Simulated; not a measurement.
`[CH3][In]([F])[Br]` + H₂O → `[CH3][In]([OH])[F]` + HBr at 500 K and 1 bar (formal hydrolysis of the In–Br bond).

Gas-phase electronic energies from the program, PBE0-D4/def2-TZVP geometries. CCSD(T)/CBS adds triple-zeta CCSD(T) − MP2 to the extrapolated MP2 energy (def2 sets, frozen cores). This one scheme is used for every species. def2 core potentials past Kr. For Br, In outer-core shells are correlated without core-valence functions, which leaves a few kJ/mol of doubt a bond. Scalar relativity is left out up to krypton. Each species was taken in one conformer, which may not be the lowest.

| species | CCSD(T)/CBS energy (Eh) | H − E (kJ/mol) | S (J/(mol·K)) |
| --- | --- | --- | --- |
| `[CH3][In]([F])[Br]` | -2902.87565 | 141.0 | 429.8 |
| H₂O | -76.37941 | 73.2 | 206.3 |
| `[CH3][In]([OH])[F]` | -405.29320 | 175.3 | 421.8 |
| HBr | -2573.91920 | 30.5 | 213.7 |

H − E and S are ideal-gas, rigid-rotor, harmonic terms from PBE0-D4/def2-TZVP, for one conformer and one mirror image of each species. 1 Eh = 2625.50 kJ/mol, R = 8.31446 J/(mol·K).

Q: By hand: ΔE, ΔH, ΔS and ΔG.

A: ΔE = (-405.29320) + (-2573.91920) − (-2902.87565) − (-76.37941) = 0.04266 Eh = 112.0 kJ/mol. Δ(H − E) = 175.3 + 30.5 − 141.0 − 73.2 = -8.4, so ΔH = 103.6 kJ/mol. ΔS = 421.8 + 213.7 − 429.8 − 206.3 = -0.6 J/(mol·K). ΔG = 103.6 − 500 × (-0.6)/1000 = 103.9 kJ/mol.

Q: By hand: the equilibrium constant, and the temperature at which ΔG would vanish if ΔH and ΔS stayed fixed.

A: log₁₀ K = −ΔG/(RT ln 10) = -10.9. ΔH and −TΔS have one sign here, so there is no such temperature. One of them is within its doubt of zero, so this could turn.

The number of gas molecules stays the same, so ΔS is small and ΔH decides. A doubt of 5 kJ/mol in ΔE shifts log₁₀ K by 0.5 here. Other conformers and mirror images would add mixing entropy, several J/(mol·K) or more a flexible species. Modes under 60 cm⁻¹, often nearly free rotors, make the harmonic entropy too high. These are equilibria of isolated gas molecules and say nothing of rates. Largest T1 diagnostic: 0.016 (customary marks: 0.02 for closed shells, 0.045 for open ones).

Wall times of runs on species here (2 to 8 atoms): PBE0-D4/def2-TZVP relaxation (4 runs), 0.8 to 24 s each; PBE0-D4/def2-TZVP vibrational analysis (4 runs), 0.8 s to 2.3 min each. They ran on 2 to 4 threads of AMD EPYC 7R13 or AMD EPYC 9R45 (where recorded). Some hosts were shared, and the program was a development build.
